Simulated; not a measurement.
Input:

Input:
```yaml
crystal:
  periodic: [false, false, false]
  atoms:
    - {symbol: C, position_ang: [0.62083247, -0.27480133, -0.12070036]}
    - {symbol: C, position_ang: [-0.52743496, 0.10771249, 0.06171813]}
    - {symbol: O, position_ang: [-1.75361316, 0.23815582, 0.16564804]}
    - {symbol: H, position_ang: [1.66564286, -0.09324982, -0.11375664]}
basis:
  gaussian:
    orbitals: def2-TZVP
hamiltonian:
  xc: b3lyp
  dispersion: d3bj
total_charge: -1
relax: {f_tol: 0.002, max_steps: 150}
```

Predict the final energy.

-152.07352 Eh (B3LYP-D3(BJ)/def2-TZVP). The basis has 99 functions.

It need not be the lowest isomer of its formula. Whether it binds its extra electron was not tested at this geometry.
